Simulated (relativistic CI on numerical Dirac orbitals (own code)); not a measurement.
# Energy levels of Mc46+

These numbers are calculated, not measured: Dirac-Coulomb-Breit CI, orbitals from a KLI potential per configuration, QED by a radiative potential, unscaled Slater integrals (own radial code, finite nucleus).

Configuration list (outside the closed core [Kr] 4d10 4f14): 5s²5p⁶5d, 5s²5p⁶5f, 5s²5p⁵5d², 5s²5p⁶5g, 5s²5p⁵5d5f, 5s²5p⁶6s, 5s5p⁶5d², 5s²5p⁵5d5g, 5s²5p⁶6p, 5s5p⁶5d5f, 5s²5p⁶6d, 5s²5p⁵5d6s, 5s5p⁶5d5g, 5s²5p⁶6f, 5s²5p⁵5d6p, 5s²5p⁶7s, 5s²5p⁶6g, 5s²5p⁶7p, 5s5p⁶5f6s, 5s²5p⁵5d6d, 5p⁶5d³, 5p⁵5d⁴, 5p⁵5d³5f, 5p⁶5d5f², 5p⁶5f³, 5p⁵5d²5f², 5p⁶5f²5g, 5p⁵5d5f³, 5p⁶5f²6s, 5s5p⁶5f², 5s5p⁵5f³. Double excitations out of closed p, d and f shells are left out; levels of such configurations are missing from the list, as are those of other unlisted configurations, and high levels can miss mixing partners. These lack a partner that the ground configuration has and come out too high: 5s²5p⁵5d5g, 5s²5p⁵5d6s, 5s²5p⁵5d6p, 5s²5p⁵5d6d, 5s²5p⁶6p.

The lowest level is 5s²5p⁶5d ²D3/2, with 100 % of that term; Hund's rules for 5s²5p⁶5d give ²D with J = 3/2, in agreement.

| No. | Configuration | Term | J | E (cm⁻¹) | % | Next component (%) | Landé g | jj configuration (%) |
| --- | --- | --- | --- | --- | --- | --- | --- | --- |
| 1 | 5s²5p⁶5d | ²D | 3/2 | 0 | 100 |  | 0.794 | 5d3/2 (100) |
| 2 | 5s²5p⁶5d | ²D | 5/2 | 397987 | 100 |  | 1.196 | 5d5/2 (100) |
| 3 | 5s²5p⁵5d² | ⁴D° | 3/2 | 1403494 | 36 | 26 ⁴F° | 0.956 | 5p3/2^3 5d3/2^2 (99) |
| 4 | 5s²5p⁵5d² | ⁴D° | 1/2 | 1418579 | 79 | 19 ²P° | 0.170 | 5p3/2^3 5d3/2^2 (96) |
| 5 | 5s²5p⁵5d² | ⁴F° | 5/2 | 1433065 | 33 | 24 ²D° | 1.009 | 5p3/2^3 5d3/2^2 (98) |
| 6 | 5s²5p⁵5d² | ²G° | 7/2 | 1441861 | 35 | 28 ⁴G° | 1.022 | 5p3/2^3 5d3/2^2 (100) |
| 7 | 5s²5p⁵5d² | ²P° | 3/2 | 1503772 | 35 | 20 ⁴P° | 1.323 | 5p3/2^3 5d3/2^2 (98) |
| 8 | 5s²5p⁵5d² | ⁴D° | 5/2 | 1778239 | 47 | 23 ⁴P° | 1.287 | 5p3/2^3 5d3/2 5d5/2 (99) |
| 9 | 5s²5p⁵5d² | ⁴G° | 9/2 | 1802345 | 69 | 20 ²G° | 1.171 | 5p3/2^3 5d3/2 5d5/2 (100) |
| 10 | 5s²5p⁵5d² | ⁴F° | 7/2 | 1809141 | 41 | 33 ⁴D° | 1.251 | 5p3/2^3 5d3/2 5d5/2 (98) |
| 11 | 5s²5p⁵5d² | ⁴D° | 3/2 | 1825103 | 46 | 34 ²D° | 1.100 | 5p3/2^3 5d3/2 5d5/2 (98) |
| 12 | 5s²5p⁵5d² | ⁴P° | 5/2 | 1827116 | 36 | 36 ²F° | 1.198 | 5p3/2^3 5d3/2 5d5/2 (99) |
| 13 | 5s²5p⁵5d² | ²H° | 11/2 | 1835548 | 74 | 26 ⁴G° | 1.134 | 5p3/2^3 5d3/2 5d5/2 (99) |
| 14 | 5s²5p⁵5d² | ²G° | 7/2 | 1840885 | 45 | 31 ²F° | 1.069 | 5p3/2^3 5d3/2 5d5/2 (100) |
| 15 | 5s²5p⁵5d² | ²S° | 1/2 | 1855630 | 35 | 29 ⁴P° | 1.624 | 5p3/2^3 5d3/2 5d5/2 (100) |
| 16 | 5s²5p⁵5d² | ²G° | 7/2 | 1875460 | 32 | 32 ²F° | 1.133 | 5p3/2^3 5d3/2 5d5/2 (99) |
| 17 | 5s²5p⁵5d² | ⁴D° | 5/2 | 1878379 | 46 | 41 ²D° | 1.242 | 5p3/2^3 5d3/2 5d5/2 (99) |
| 18 | 5s²5p⁵5d² | ⁴S° | 3/2 | 1888195 | 37 | 29 ²D° | 1.460 | 5p3/2^3 5d3/2 5d5/2 (99) |
| 19 | 5s²5p⁵5d² | ²G° | 9/2 | 1895217 | 65 | 20 ²H° | 1.097 | 5p3/2^3 5d3/2 5d5/2 (100) |
| 20 | 5s²5p⁵5d² | ²F° | 5/2 | 1958968 | 68 | 18 5s²5p⁶5f ²F° | 0.877 | 5p3/2^3 5d3/2 5d5/2 (79) |
| 21 | 5s²5p⁵5d² | ²D° | 3/2 | 2001565 | 47 | 25 ⁴F° | 0.867 | 5p3/2^3 5d3/2 5d5/2 (98) |
| 22 | 5s²5p⁵5d² | ²P° | 1/2 | 2041719 | 76 | 19 ⁴D° | 0.642 | 5p3/2^3 5d3/2 5d5/2 (95) |
| 23 | 5s²5p⁵5d² | ⁴G° | 11/2 | 2197467 | 74 | 26 ²H° | 1.220 | 5p3/2^3 5d5/2^2 (99) |
| 24 | 5s²5p⁵5d² | ²F° | 7/2 | 2211382 | 40 | 31 ⁴D° | 1.212 | 5p3/2^3 5d5/2^2 (78) |
| 25 | 5s²5p⁵5d² | ²D° | 5/2 | 2218085 | 53 | 18 ⁴P° | 1.211 | 5p3/2^3 5d5/2^2 (100) |
| 26 | 5s²5p⁵5d² | ⁴F° | 9/2 | 2233665 | 51 | 42 ²G° | 1.205 | 5p3/2^3 5d5/2^2 (99) |
| 27 | 5s²5p⁵5d² | ²P° | 1/2 | 2263144 | 59 | 27 ²S° | 1.111 | 5p3/2^3 5d5/2^2 (99) |
| 28 | 5s²5p⁵5d² | ²F° | 7/2 | 2292479 | 39 | 29 ⁴D° | 1.199 | 5p3/2^3 5d5/2^2 (80) |
| 29 | 5s²5p⁶5f | ²F° | 5/2 | 2302869 | 77 | 12 5s²5p⁵5d² ²F° | 0.884 | 5f5/2 (77) |
| 30 | 5s²5p⁵5d² | ²P° | 3/2 | 2334290 | 56 | 22 ²D° | 1.285 | 5p3/2^3 5d5/2^2 (100) |

Energies count from the lowest computed level; ° marks odd parity. Filled j subshells are mostly left out of the jj labels.

The mean weight of the leading LS term, summed over parents, in these 30 levels is 54 %, and that of the leading jj configuration (from the same eigenvectors) 96 %, so jj coupling describes them better and the LS labels are nominal.

At this charge energies of transitions that change n are usually good to better than 1 %, and those within a shell (Δn = 0) to a few per cent.

LS names give the leading component of a level, which can be under half, so a name can repeat, a term be missing and a line seem to break the LS rules.

The run behind this needed 15 s of wall time on one thread of Arm Neoverse V1. The host was shared with other jobs, which can slow a run.
